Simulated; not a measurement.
`[CH3][Ga]([Cl])[SeH]` + `N=C=O` → `[CH3][Ga]([Cl])[N]=C=O` + H₂Se  (ligand exchange at a Ga–Se bond)

Computed with an electronic-structure code on PBE0-D4/def2-TZVP structures; ΔE is electronic, products minus reactants. CBS: MP2 limit from def2 TZ/QZ plus the TZ coupled-cluster correction, frozen cores. This one scheme is used for every species. Functionals use def2-TZVPP. HSE06 is defined as in plane-wave codes. For Ga, Se outer-core shells are correlated without core-valence functions, which leaves a few kJ/mol of doubt a bond. Scalar relativity is left out up to krypton. One conformer a species, not always the lowest.

```tsv
level	ΔE (kJ/mol)	difference from CCSD(T)/CBS
PBE-D4	33.8	10.8
B97M-V	21.4	-1.6
HSE06-D4	30.2	7.2
PBE-QIDH	24.0	1.0
BLYP	26.4	3.4
r2SCAN0	26.5	3.5
HSE06	29.8	6.8
LC-ωPBE	20.6	-2.4
RPA@PBE/def2-TZVPP	16.6	-6.4
HF/def2-SVP	1.6	-21.4
CCSD/def2-SVP	8.6	-14.4
HF/def2-TZVPP	8.3	-14.7
MP2/def2-TZVPP	20.5	-2.5
CCSD/def2-TZVPP	16.3	-6.7
CCSD(T)/def2-TZVPP	18.4	-4.6
MP2/CBS(def2)	25.1	2.1
CCSD(T)/CBS	23.0	0
```

Largest T1 diagnostic among the species: 0.018.

In def2-TZVPP, CCSD(T) changes the Hartree–Fock value by +10.1 kJ/mol (the triples alone add +2.0 kJ/mol) and MP2 changes it by +12.1 kJ/mol. From BLYP to BHLYP (50 % exact exchange), in def2-TZVPP and without D4, ΔE moves by −8.1 kJ/mol.

CCSD(T)/CBS has its own doubt, a few kJ/mol and more with outer-core shells, so smaller differences from it don't rank the levels.

Wall-clock times of runs on species here (3 to 9 atoms): PBE-D4/def2-TZVPP single point (4 runs), 0.8 to 2.8 s each; PBE0-D4/def2-TZVP vibrational analysis (4 runs), 4.5 s to 3.2 min each. They ran on 2 to 4 threads of various AMD EPYC, Arm Neoverse and Intel Xeon processors (where recorded). Some hosts were shared with other jobs. The program was a development build.
